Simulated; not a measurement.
The numbers below are computed, except where a source is named.
All-electron atom: Ba3+ in [Kr] 4d10 5s2 5p5.

Level of theory: non-relativistic Kohn-Sham, PBE, spin-polarised, spherical densities, point nucleus; open shells are filled with parallel spins first (spin-orbit coupling, left out, can overturn this in heavy ions); relativity is left out, which matters for an element this heavy (a radial shooting solver on a logarithmic mesh with Libxc functionals).

Energy parts (hartree):
| part | energy |
|---|---|
| total | -7883.8604 |
| kinetic | 7881.2289 |
| electron-nucleus | -18622.9069 |
| Hartree | 3048.3776 |
| exchange-correlation | -190.5599 |

Orbitals (lengths in bohr, moments of r in powers of bohr):
orbital,occ.,eigenvalue (hartree),<r^4>
1s up,1,-1307.995,2.447e-06
1s down,1,-1307.993,2.447e-06
2s up,1,-201.9400,0.0004279
2s down,1,-201.9390,0.0004279
2p up,3,-190.5979,0.0002767
2p down,3,-190.5961,0.0002767
3s up,1,-43.33808,0.01725
3s down,1,-43.33631,0.01725
3p up,3,-38.48731,0.01628
3p down,3,-38.48524,0.01628
3d up,5,-29.45966,0.01271
3d down,5,-29.45769,0.01271
4s up,1,-9.20914,0.4527
4s down,1,-9.20516,0.4522
4p up,3,-7.43764,0.5423
4p down,3,-7.43345,0.5411
4d up,5,-4.35732,0.8772
4d down,5,-4.35191,0.8709
5s up,1,-2.03343,13.91
5s down,1,-2.00217,13.98
5p up,3,-1.55440,21.72
5p down,2,-1.52301,22.09
4f up,0,-0.93012,8.654
4f down,0,-0.91504,8.433
6s up,0,-0.70413,292.8
6s down,0,-0.69387,301.1

The highest occupied level is 5p down at -41.443 eV. The spin density at the nucleus is -0.2808 e/bohr^3 (1s -0.1039, 2s 0.0195, 3s 0.0137, 4s 0.0679, 5s -0.2780). The electron density at the nucleus is 1.243e+05 e/bohr^3. Virial ratio -V/T = 2.00033. Spin moment in Bohr magnetons: 1.

The run behind this took 0.21 s (wall time) on one thread (processor not recorded).
